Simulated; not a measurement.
Gas-phase electronic energies from the program, PBE0-D4/def2-TZVP geometries. CCSD(T)/CBS adds triple-zeta CCSD(T) − MP2 to the extrapolated MP2 energy (def2 sets, frozen cores). DFT in def2-TZVPP. B3LYP here is the variant with VWN-RPA as its local correlation; programs differ in this. HSE06 is defined as in plane-wave codes. For Br outer-core shells are correlated without core-valence functions, which leaves a few kJ/mol of doubt a bond. Scalar relativity is left out up to krypton. One conformer a species, not always the lowest.

`C[S][Zn][Cl]` + `CB(O)Br` → `COB(C)Br` + `[SH][Zn][Cl]`  (substitution at a C–S bond)

`C[S][Zn][Cl]`:

```xyz
7

C     0.440   -1.076    0.301
S     0.806    0.079   -1.063
Zn   -0.548    1.700   -0.658
Cl   -1.863    3.291   -0.276
H     0.656   -0.636    1.273
H     1.100   -1.931    0.154
H    -0.591   -1.426    0.270
```

`CB(O)Br`:

Cartesian coordinates in Å:
```
C 0.277 -0.917 -0.431
B -0.090 0.472 0.159
O -0.938 0.607 1.194
Br 0.690 2.093 -0.608
H -0.228 -1.728 0.096
H 0.012 -0.965 -1.491
H 1.358 -1.081 -0.382
H -1.082 1.519 1.464
```

`COB(C)Br`:

Z-matrix (Å, degrees):
```
C
O 1 1.413
H 1 1.091 2 108.5
H 1 1.091 2 108.2 3 118.1
H 1 1.091 2 111.7 3 -121.0
B 2 1.336 1 127.9 3 115.8
Br 6 1.959 2 120.7 1 0.2
C 6 1.558 2 121.0 1 -179.7
H 8 1.094 6 110.6 2 -123.1
H 8 1.091 6 111.8 2 -1.4
H 8 1.094 6 110.4 2 119.8
```

`[SH][Zn][Cl]`:

Cartesian coordinates in Å:
```
S 0.844 -1.368 -0.189
Zn 0.083 0.592 0.269
Cl -0.633 2.507 0.727
H -0.294 -1.731 -0.807
```

| level | ΔE (kJ/mol) | difference from CCSD(T)/CBS |
| --- | --- | --- |
| PBE-D4 | 30.6 | 3.0 |
| revPBE-D4 | 32.3 | 4.7 |
| BLYP-D4 | 26.3 | -1.3 |
| B97M-V | 26.3 | -1.3 |
| B3LYP-D4 | 25.1 | -2.5 |
| r2SCANh-D4 | 28.9 | 1.3 |
| r2SCAN0-D4 | 28.6 | 1.0 |
| BHLYP-D4 | 22.7 | -4.9 |
| CAM-B3LYP-D4 | 21.6 | -6.0 |
| ωB97X-V | 24.6 | -3.0 |
| ωB97M-V | 26.9 | -0.7 |
| B2PLYP | 26.5 | -1.1 |
| PBE-QIDH | 29.1 | 1.5 |
| PBE | 31.1 | 3.5 |
| revPBE | 33.7 | 6.1 |
| BLYP | 27.0 | -0.6 |
| r2SCAN | 29.4 | 1.8 |
| B3LYP | 25.7 | -1.9 |
| r2SCANh | 29.2 | 1.6 |
| r2SCAN0 | 28.9 | 1.3 |
| HSE06 | 30.1 | 2.5 |
| BHLYP | 22.9 | -4.7 |
| CAM-B3LYP | 22.2 | -5.4 |
| LC-ωPBE | 27.8 | 0.2 |
| RPA@PBE/def2-TZVPP | 20.3 | -7.3 |
| HF/def2-SVP | 12.7 | -14.9 |
| MP2/def2-SVP | 22.6 | -5.0 |
| CCSD/def2-SVP | 16.5 | -11.1 |
| CCSD(T)/def2-SVP | 16.7 | -10.9 |
| HF/def2-TZVPP | 19.5 | -8.1 |
| MP2/def2-TZVPP | 30.0 | 2.4 |
| SCS-MP2/def2-TZVPP | 26.5 | -1.1 |
| CCSD/def2-TZVPP | 23.4 | -4.2 |
| CCSD(T)/def2-TZVPP | 24.3 | -3.3 |
| HF/def2-QZVPP | 19.1 | -8.5 |
| MP2/def2-QZVPP | 31.8 | 4.2 |
| SCS-MP2/def2-QZVPP | 28.5 | 0.9 |
| HF/CBS(def2) | 19.1 | -8.5 |
| MP2/CBS(def2) | 33.3 | 5.7 |
| CCSD/CBS(def2) | 26.7 | -0.9 |
| CCSD(T)/CBS | 27.6 | 0 |

Largest T1 diagnostic among the species: 0.014.

At CCSD(T), def2-SVP lies −10.9 kJ/mol from the extrapolated value and def2-TZVPP −3.3 kJ/mol. From BLYP to BHLYP (50 % exact exchange), in def2-TZVPP and without D4, ΔE moves by −4.1 kJ/mol. Leaving LDA and LC-ωPBE aside and taking each functional with its dispersion term where it has one, the values spread over 10.7 kJ/mol, from CAM-B3LYP-D4 to revPBE-D4. LDA lies −7.2 kJ/mol from PBE without D4.

CCSD(T)/CBS has its own doubt, a few kJ/mol and more with outer-core shells, so smaller differences from it don't rank the levels.

Wall times of runs on species here (4 to 11 atoms): LC-wPBE/def2-TZVPP single point (2 runs), 1 to 1.7 s each on 4 threads; PBE-D4/def2-TZVPP single point (4 runs), 0.9 to 4.5 s each on 2 to 4 threads; B3LYP-D4/def2-TZVPP single point (4 runs), 1.9 to 9 s each on 2 to 4 threads; B97M-V/def2-TZVPP single point (4 runs), 3.2 to 19 s each on 2 to 4 threads; PBE0-D4/def2-TZVP relaxation (4 runs), 7 to 38 s each on 2 to 4 threads; CCSD(T)/def2-TZVPP single point (2 runs), 67 s to 7.8 min each on 2 to 4 threads. They ran on Arm Neoverse V2 or Intel Xeon 6975P-C (where recorded). Some hosts were shared, and the program was a development build.
